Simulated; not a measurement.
Question: Predict a relaxed structure of nido-2-CB5H9 (Me for H, site c on C) (C₂H₁₁B₅), charge 0, singlet, at PBE-D4/def2-SVP.

Answer: 
```xyz
18

B     0.9878    0.0940    0.8853
B    -1.7774    0.0531    0.4432
B    -0.5315    0.5678    1.6593
B    -0.3264    0.9051   -0.0488
B    -0.7931   -0.6419   -0.8530
C     0.6818   -0.4532   -0.5068
C     1.7380   -0.4523   -1.5890
H     2.2033   -1.4596   -1.6344
H     2.5531    0.2713   -1.3877
H     1.3181   -0.2446   -2.5935
H     2.0384    0.4960    1.3294
H    -2.9378    0.3754    0.3801
H    -0.6664    1.3139    2.5972
H    -0.3109    2.0112   -0.5329
H    -1.2967   -0.8822   -1.9260
H     0.2800   -0.4557    1.9245
H    -1.5845   -0.2758    1.7400
H    -1.5758   -1.2224    0.1132
```
Point group Cs (tolerance 0.1 Å). This is one stationary point.

Another isomer (singlet) lies 0.32 eV lower at PBE0-D4/def2-TZVP; other spin states weren't run for this one.

Timing: the PBE-D4/def2-SVP relaxation behind this (18 atoms in its input) took 7.5 s of wall time on 4 threads of Arm Neoverse V1. The host was shared, so the time is rough. The program was a development build.
